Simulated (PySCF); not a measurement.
Substituent effects on chemical shifts

Parent skeleton `[CH3:1][CH:2]([F:3])[CH:4]1[CH2:5][CH2:6][SiH2:7]1`; one hydrogen on atom 7 is replaced by X. Hydrogens on one atom are averaged.

PySCF 2.14.0 with density-fitted response routines calculation with PBE0/pcSseg-1 with gauge-including orbitals and structure optimised with GFN2-xTB; rapidly exchanging positions averaged, non-relativistic Hamiltonian, gas phase, one conformer.

References, each an isolated molecule treated in the same way: 13C, 29Si, 1H vs TMS; 19F against CFCl3.

Parent (X = H): C1 23.9, C2 93.4, F3 -207.9, C4 38.5, C5 25.7, C6 5.7, Si7 -37.8, H(C1) 1.16, H(C2) 4.76 ppm. Effects are Δδ = δ(X) − δ(H), positive for deshielding.

Question: Give Δδ (ppm) for X = NHSiH3, PH2, CHCl2, OCH3, CH3, CHF2, OH, CN, COOH.

Answer: 
```csv
X,SMILES,C1,C2,F3,C4,C5,C6,Si7,H(C1),H(C2)
NHSiH3,C[C@@H](F)[C@@H]1CC[Si@@H]1N[SiH3],+1.0,+1.3,+13.6,+6.2,-4.5,+15.4,+31.3,+0.20,+0.02
PH2,C[C@@H](F)[C@H]1CC[Si@H]1P,-1.4,+3.2,+15.6,-2.2,-2.0,+4.8,+32.0,+0.07,+0.03
CHCl2,C[C@@H](F)[C@H]1CC[Si@H]1C(Cl)Cl,+1.4,+5.9,+6.0,+6.5,-0.9,+11.7,+35.4,+0.27,+0.18
OCH3,CO[Si@@H]1CC[C@@H]1[C@@H](C)F,-1.0,+1.8,+20.9,+10.3,-7.2,+13.1,+33.9,+0.15,+0.20
CH3,C[C@@H](F)[C@H]1CC[Si@@H]1C,-0.6,+3.8,+12.6,+3.1,-2.9,+5.6,+34.1,+0.07,-0.10
CHF2,C[C@@H](F)[C@@H]1CC[Si@@H]1C(F)F,-2.1,+0.4,-5.1,-0.4,-4.9,+3.4,+28.4,+0.11,+0.26
OH,C[C@@H](F)[C@@H]1CC[Si@H]1O,-1.8,-0.5,-2.8,+9.0,-11.2,+13.2,+39.3,+0.08,+0.25
CN,C[C@@H](F)[C@@H]1CC[Si@H]1C#N,-2.6,-0.4,-2.2,+3.4,-4.8,+5.9,-1.9,+0.12,+0.15
COOH,C[C@@H](F)[C@H]1CC[Si@H]1C(=O)O,-1.6,-0.2,+13.5,+0.6,-1.4,+4.3,+16.7,+0.07,+0.39
```

Question: Which position responds most, and to which substituents?

Answer: Si7: from -1.9 ppm with CN to +39.3 ppm with OH.

Unscaled 19F shifts against computed CFCl3 carry errors that often reach 10 to 50 ppm.

Run times: 10 timed runs behind this (PBE0/pcSseg-1 NMR shielding; inputs of 18 to 23 atoms) took 48 s to 1.7 min of wall time each (median 78 s), on one thread of Arm Neoverse N1 or Arm Neoverse V1. The hosts were shared, so the times are rough.
